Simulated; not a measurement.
Reactions of AlH₄NSeSi, SMILES `[SeH][SiH]1[NH][AlH]1`.

Isolated molecules relaxed with PBE0-D4/def2-TZVP; ΔE leaves out vibrations. CCSD(T)/CBS adds triple-zeta CCSD(T) − MP2 to the extrapolated MP2 energy (def2 sets, frozen cores). This one scheme is used for every species. DFT in def2-TZVPP. B3LYP here is the variant with VWN-RPA as its local correlation; programs differ in this. For Ga, Ge, Se outer-core shells are correlated without core-valence functions, which leaves a few kJ/mol of doubt a bond. Scalar relativity is left out up to krypton. Each species was taken in one conformer, which may not be the lowest.

| reaction | CCSD(T)/CBS(def2) (kJ/mol) |
| --- | --- |
| `[SeH][SiH]1[NH][AlH]1` + `[CH2]1[CH2][GeH2]1` → `[SeH][CH]1[CH2][GeH2]1` + `[NH]1[AlH][SiH2]1` | 119 |
| `[SeH][SiH]1[NH][AlH]1` + `C#CC=C` → `C=CC#C[SeH]` + `[NH]1[AlH][SiH2]1` | ? |
| `[SeH][SiH]1[NH][AlH]1` + `C1C[SiH2]1` → `[SeH]C1C[SiH2]1` + `[NH]1[AlH][SiH2]1` | 118 |
| `[SeH][SiH]1[NH][AlH]1` + PH₃ → `P[SeH]` + `[NH]1[AlH][SiH2]1` | 64 |
| `[SeH][SiH]1[NH][AlH]1` + `[OH][GaH][OH]` → `[OH][Ga]([OH])[SeH]` + `[NH]1[AlH][SiH2]1` | -19 |

(1) Fill in the missing values. (Estimate.)

Largest T1 diagnostic: 0.015, for `[OH][GaH][OH]`.

Answers

(1) Computed: `[SeH][SiH]1[NH][AlH]1` + `C#CC=C` → `C=CC#C[SeH]` + `[NH]1[AlH][SiH2]1`: +120.2 kJ/mol.

Wall-clock times of runs on species here (4 to 10 atoms): PBE0-D4/def2-TZVPP single point (12 runs), 0.65 to 3.9 s each on 2 to 4 threads; PBE0-D4/def2-TZVP vibrational analysis (9 runs), 8.5 s to 2.1 min each on 2 to 4 threads, plus one NVIDIA H100 GPU for one of the runs. They ran on various AMD EPYC, Arm Neoverse and Intel Xeon processors (where recorded). Some hosts and some GPUs were shared, and the program was a development build.
